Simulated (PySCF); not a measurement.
# Magnetic susceptibility: `[SiH3]C#CCN([SiH3])[SiH3]`, C₃H₁₁NSi₃

Geometry:
```csv
atom,x (Å),y (Å),z (Å)
Si1,3.591,-0.347,-0.754
C2,1.918,-0.269,0.016
C3,0.831,-0.225,0.535
C4,-0.521,-0.152,1.055
N5,-1.489,0.125,0.004
Si6,-1.653,1.793,-0.449
Si7,-1.959,-1.240,-0.962
H8,4.477,0.588,-0.054
H9,4.099,-1.716,-0.630
H10,3.466,0.026,-2.167
H11,-0.769,-1.105,1.537
H12,-0.569,0.637,1.815
H13,-0.459,2.309,-1.130
H14,-2.825,1.862,-1.313
H15,-1.852,2.528,0.805
H16,-0.858,-1.736,-1.794
H17,-3.079,-0.789,-1.779
H18,-2.360,-2.283,-0.011
```

Method used: GIAO PBE0/pcSseg-1 magnetisability, rotational g tensor and spin-rotation constants, non-relativistic, gas phase in PySCF. Geometry: GFN2-xTB.

Task: What are the magnetisability and the molar susceptibility?

Result: Isotropic -1421 × 10⁻³⁰ J/T², or -85.6 × 10⁻⁶ cm³/mol; principal values -1498, -1425, -1341 × 10⁻³⁰ J/T², anisotropy 136 × 10⁻³⁰ J/T² (root of half the summed squared differences of the principal values). The susceptibility is in cgs units.

Task: Split it along the inertial axes a, b, c into diamagnetic and paramagnetic parts about the centre of mass, with the quadrupole moment.

Result: 
| axis | χ (10⁻⁶ cm³/mol) | diamagnetic (10⁻⁶ cm³/mol) | paramagnetic (10⁻⁶ cm³/mol) | summed x² of all electrons (Å²) | quadrupole Θ (D Å) |
| --- | --- | --- | --- | --- | --- |
| a | -88.1 | -707.9 | 619.8 | 411.4 | +0.24 |
| b | -85.8 | -1987.7 | 1901.8 | 109.8 | -0.98 |
| c | -82.9 | -2211.2 | 2128.4 | 57.1 | +0.74 |

Anisotropies 2χaa − χbb − χcc = -7.4 and 2χbb − χaa − χcc = -0.7 × 10⁻⁶ cm³/mol. Θ is traceless in Buckingham's convention.

Task: And the rotational g tensor?

Result: 
```csv
axis,rotational constant (GHz),g,nuclear part,electronic part
a,2.1957,-0.0330,0.6063,-0.6394
b,0.6441,-0.0101,0.5654,-0.5755
c,0.5747,-0.0101,0.5645,-0.5746
```
Asymmetric top; isotopes 12C, 1H, 14N, 28Si; no vibrational averaging.

The PySCF run behind this (18 atoms in its input) needed 23 s of wall time on one thread of AMD EPYC 9R45, with a peak memory of 0.87 GiB. The host was shared, so the time is rough.
